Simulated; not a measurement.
Input (RI-MP2/aug-cc-pV(Q+d)Z): A basis named .json is the Basis Set Exchange file of that set.

Input:
```yaml
crystal:
  periodic: [false, false, false]
  atoms:
    - {symbol: N, position_ang: [-0.00000000, -0.00000000, -0.90472069]}
    - {symbol: P, position_ang: [0.00000000, 0.00000000, 0.55016401]}
    - {symbol: H, position_ang: [-0.00000000, -0.00000000, -1.91941528]}
basis:
  gaussian:
    orbitals: aug-cc-pV_Q+d_Z.json
    fitting: {mean_field: def2-universal-jkfit, correlation: aug-cc-pVQZ-RIFIT.json}
total_charge: 1
magnetization: {spin_polarized: true, initial_magnetization: 2}
correlation: {method: mp2, electrons: outside_noble_gas}
```

Output:

```
WARN dft: RAYON_NUM_THREADS=1 ignored (pool sized by the plan → 1); use --threads N
Functional definition: HF
integrals: 0.13 GiB planned
223 factors; integrals over basis functions are off by at most 2.6e0 eV
442 factors; integrals over basis functions are off by at most 5.4e-1 eV
mean field: 0.47 GiB planned
mean field evaluation 1: about -10747.3465 eV, gradient 4.8e1 eV
mean field evaluation 2: about -10746.9599 eV, gradient 4.7e1 eV
mean field evaluation 4: about -10757.0326 eV, gradient 1.7e0 eV
mean field evaluation 8: about -10757.1453 eV, gradient 8.2e-1 eV
mean field evaluation 16: about -10757.3765 eV, gradient 1.6e-6 eV
mean field evaluation 32: about -10759.3803 eV, gradient 4.3e-3 eV
mean field evaluation 64: about -10759.3247 eV, gradient 1.6e0 eV
mean field evaluation 96: about -10758.7276 eV, gradient 4.9e-2 eV
mean field -10759.38034963 eV, -395.3999348790 hartree, gradient 3.0e-6 eV, S^2 2.041188; 11 other end points of the search recorded, 0 dependent functions left out
6 core orbitals not correlated
reference -10759.38034963 eV, -395.3999348790 hartree; 6, 4 occupied and 203, 205 virtual orbitals, 442 factors
second order -7.37940912 eV of doubles, -0.00000000 eV of singles
Total energy: -10766.75975876 eV, -395.6711231624 hartree
```
